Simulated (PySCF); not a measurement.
A species of formula C5H9B has this rotational fingerprint, computed with PySCF, PBE0-D3(BJ)/def2-SVP geometry optimisation, gas phase:

- Rotational constants: A = 3913, B = 3811, C = 2141 MHz
- Dipole components: |μa| = 0.38 D, |μb| = 0.14 D, |μc| = 0.45 D
- Inertial defect: -25.71 u·Å²
- κ: 0.88

Task: Which candidate fits, each taken in the one conformer that was computed?
A. `[BH2:1][CH2:2][C:3](=[CH2:4])[CH:5]=[CH2:6]` with H–B1–C2–C3 -31° and 154°, B1–C2–C3–C4 114°, C2–C3–C5–C6 1°
B. `[CH2:1]=[CH:2][BH:3][C:4](=[CH2:5])[CH3:6]` with C1–C2–B3–C4 180°, C2–B3–C4–C5 180°
C. `[BH2:1][C@@H:2]1[CH2:3][C:4]12[CH2:5][CH2:6]2` with H–B1–C2–C3 -148° and 32°
D. `[CH3:1][C:2]#[C:3][BH:4][CH2:5][CH3:6]` with C3–B4–C5–C6 174°

Result: A. It is BCC(=C)C=C, an asymmetric top, point group C1. The candidates at the same level (rigid rotor, commonest isotopes):

```csv
SMILES,A (MHz),B (MHz),C (MHz),μa (D),μb (D),μc (D),Δ (u·Å²),point group,rotor
C=CBC(=C)C,7874,1871,1526,0.15,0.61,0.00,-3.13,Cs,asymmetric top
BCC(=C)C=C,3913,3811,2141,0.38,0.14,0.45,-25.71,C1,asymmetric top
CC#CBCC,21403,1110,1077,1.54,0.96,0.04,-9.64,–,–
B[C@@H]1CC12CC2,6591,2937,2572,1.05,0.78,0.08,-52.24,C1,asymmetric top
```

`C=CBC(=C)C` has A 101 % too high; `CC#CBCC` has A 447 % too high; `B[C@@H]1CC12CC2` has A 68 % too high. No structure here is proved a minimum.

Time and hardware: 4 timed runs behind this (PBE0-D3(BJ)/def2-SVP geometry optimisation; inputs of 15 atoms) needed 26 to 48 s of wall time each, on one thread (processor not recorded).
